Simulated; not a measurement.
All-electron atom: Np42+ in [Kr] 4d10 4f5.

Method: scalar-relativistic Kohn-Sham, LB94 model potential, spin-polarised, spherical densities, finite nucleus; open shells are filled with parallel spins first (spin-orbit coupling, left out, can overturn this in heavy ions); Fermi nuclear charge, rms radius 5.7436 fm; computed with a radial shooting solver on a logarithmic mesh with Libxc functionals.

Energy parts (eV):
kinetic: 895308.87
electron-nucleus: -1821972.86
Hartree: 184269.48
(The LB94 potential has no energy functional, so no total or exchange-correlation energy is given.)

Orbitals (lengths in bohr, moments of r in powers of bohr):
orbital  occ.  eigenvalue (eV)       <r^4>
1s down     1        -121148.6   1.839e-07
1s up       1        -121148.5   1.839e-07
2s down     1        -24194.50  0.00002502
2s up       1        -24194.22  0.00002501
2p down     3        -20345.75  0.00002297
2p up       3        -20345.51  0.00002297
3s up       1        -7427.477   0.0008646
3s down     1        -7426.581   0.0008622
3p up       3        -6358.629    0.001028
3p down     3        -6357.206    0.001024
3d up       5        -5450.352   0.0007860
3d down     5        -5449.545   0.0007824
4s up       1        -3058.607     0.01492
4s down     1        -3047.812     0.01498
4p up       3        -2689.848     0.01943
4p down     3        -2679.763     0.01953
4d up       5        -2336.546     0.02145
4d down     5        -2326.638     0.02159
4f up       5        -1991.983     0.01756
4f down     0        -1982.388     0.01767

The highest occupied level is 4f up at -1992.0 eV. For comparison, the ionisation energy in NIST's Atomic Spectra Database is 1990 eV (theoretical). In exact Kohn-Sham theory the highest level is minus the ionisation energy; the functional's error, spin-orbit coupling or QED terms that a run lacks, the filling of open shells and the uncertainty of a tabulated value can all part the two.

Cost: the calculation behind this took 0.41 s on one thread (processor not recorded).
